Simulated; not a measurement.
Values are calculated unless marked as measured or tabulated.
All-electron atom: the americium ion Am+ in [Rn] 5f7 7s1 (the NIST ground configuration).

Code: a radial shooting solver on a logarithmic mesh with Libxc functionals. Model: scalar-relativistic Kohn-Sham, OLYP, spin-polarised, spherical densities, finite nucleus; open shells are filled with parallel spins first (spin-orbit coupling, left out, can overturn this in heavy ions); Fermi nuclear charge, rms radius 5.9048 fm.

Energy parts (eV):
| part | energy |
|---|---|
| total | -826568.40 |
| kinetic | 984109.32 |
| electron-nucleus | -2102893.97 |
| Hartree | 306105.13 |
| exchange-correlation | -13888.87 |

Orbitals (lengths in bohr, moments of r in powers of bohr; r(max) is where P^2 peaks):
| orbital | occ. | eigenvalue (eV) | r(max) | <1/r> |
|---|---|---|---|---|
| 1s up | 1 | -125391.9 | 0.007664 | 129.9 |
| 1s down | 1 | -125391.9 | 0.007664 | 129.9 |
| 2s up | 1 | -23753.61 | 0.04596 | 30.66 |
| 2s down | 1 | -23753.58 | 0.04596 | 30.66 |
| 2p up | 3 | -19524.47 | 0.03962 | 25.17 |
| 2p down | 3 | -19524.44 | 0.03962 | 25.17 |
| 3s up | 1 | -6065.501 | 0.1303 | 11.27 |
| 3s down | 1 | -6064.737 | 0.1303 | 11.28 |
| 3p up | 3 | -4899.864 | 0.1339 | 9.739 |
| 3p down | 3 | -4899.062 | 0.1338 | 9.739 |
| 3d up | 5 | -3935.267 | 0.1095 | 9.003 |
| 3d down | 5 | -3934.634 | 0.1095 | 9.004 |
| 4s up | 1 | -1578.032 | 0.2896 | 4.935 |
| 4s down | 1 | -1577.506 | 0.2896 | 4.934 |
| 4p up | 3 | -1197.360 | 0.3110 | 4.307 |
| 4p down | 3 | -1196.901 | 0.3110 | 4.306 |
| 4d up | 5 | -830.7164 | 0.3137 | 3.891 |
| 4d down | 5 | -830.2060 | 0.3137 | 3.891 |
| 4f up | 7 | -448.2605 | 0.2704 | 3.552 |
| 4f down | 7 | -447.4866 | 0.2705 | 3.553 |
| 5s up | 1 | -359.5133 | 0.5968 | 2.248 |
| 5s down | 1 | -357.0721 | 0.5959 | 2.256 |
| 5p up | 3 | -240.0847 | 0.6647 | 1.929 |
| 5p down | 3 | -236.9148 | 0.6633 | 1.938 |
| 5d up | 5 | -118.7885 | 0.7475 | 1.608 |
| 5d down | 5 | -114.8570 | 0.7445 | 1.617 |
| 6s up | 1 | -58.3910 | 1.263 | 0.9574 |
| 6s down | 1 | -54.2886 | 1.270 | 0.9438 |
| 6p up | 3 | -30.1395 | 1.520 | 0.7505 |
| 6p down | 3 | -27.0977 | 1.542 | 0.7299 |
| 5f up | 7 | -10.1250 | 0.9568 | 1.029 |
| 7s up | 1 | -9.0330 | 3.229 | 0.3384 |
| 7s down | 0 | -8.6233 | 3.467 | 0.3195 |
| 5f down | 0 | -6.1695 | 0.9530 | 0.9850 |

The highest occupied level is 7s up at -9.033 eV. Summed over all electrons, <r^2> = 71.68 bohr^2, which gives a Langevin (diamagnetic) susceptibility term of -56.8 x 10^-6 cm^3/mol. For comparison, the ionisation energy in NIST's Atomic Spectra Database is 11.7 eV (semi-empirical). In exact Kohn-Sham theory the highest level is minus the ionisation energy, but local and semilocal functionals leave it too shallow, through self-interaction and a potential that decays too fast; potentials with the right tail come closer. The electron density at the nucleus is 8.758e+06 e/bohr^3 (large components only). Spin moment in Bohr magnetons: 8.

Run time: the run behind this took 0.47 s of wall time on one thread (processor not recorded).
